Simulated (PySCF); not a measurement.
## Worked example: entropy of an ideal gas

trans-dichloroethylene cation (C2H2Cl2), SMILES Cl/C=C/Cl (connectivity only; charge and spin as stated), charge +1, multiplicity 2.

Coordinates come from a PBE0-D3(BJ)/def2-SVP optimisation. The multiplicity is an assumed one; other spin states were not compared.

PBE0-D3(BJ)/def2-SVP run with PySCF gives the harmonic wavenumbers 168, 248, 371, 845, 872, 967, 989, 1247, 1269, 1505, 3200, 3204 cm⁻¹ and the rotational temperatures 2.4076, 0.0765, 0.0742 K. The molar mass is 96.94 g/mol, the symmetry number 2, the spin multiplicity 2.

Q: Work out the entropy at 298.15 K and 1 atm in the rigid-rotor, harmonic-oscillator model.

A: 
Translation (Sackur–Tetrode at 1 atm): S = R[1.5 ln M + 2.5 ln T − 1.16487] = 165.8 J/(mol K).
Rotation: q = (√π/σ) T^1.5/√(θA θB θC) = 39000, S = R[ln q + 3/2] = 100.4 J/(mol K).
Vibration: with u = 1.4388 ν/T, each mode gives R[u/(e^u − 1) − ln(1 − e^−u)]:
| ν (cm⁻¹) | modes | u | S (J/(mol K)) |
|---|---|---|---|
| 168 | 1 | 0.81 | 10.28 |
| 248 | 1 | 1.20 | 7.30 |
| 371 | 1 | 1.79 | 4.50 |
| 845 | 1 | 4.08 | 0.73 |
| 872 | 1 | 4.21 | 0.65 |
| 967 | 1 | 4.67 | 0.45 |
| 989 | 1 | 4.77 | 0.41 |
| 1247 | 1 | 6.02 | 0.14 |
| 1269 | 1 | 6.12 | 0.13 |
| 1505 | 1 | 7.26 | 0.05 |
The stiffer modes add less than 0.005 each. Sum 24.6 J/(mol K).
Spin: R ln 2 = 5.8 J/(mol K).
Total 296.6 J/(mol K); the program's own thermochemistry gives 296.6. Translation makes up 56 % and vibration 8 %. Anharmonicity, hindered rotation and orbital degeneracy are left out.
